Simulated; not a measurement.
Species: C$_{9}$H$_{10}$O, SMILES `C(=C/c1ccccc1)/OC` (C–O–C–C torsion -179°, C–C–C–C torsion 179°) (charge 0, multiplicity 1), formula C9H10O.

Question: How many basis functions does the program with frozen-core CCSD(T)/cc-pVDZ // B3LYP-D3(BJ)/def2-SVP use, how many core orbitals are frozen, and how many electrons are correlated?

Answer: 190 basis functions and 10 frozen orbitals, which leaves 52 correlated electrons. Core time is of the order of minutes.
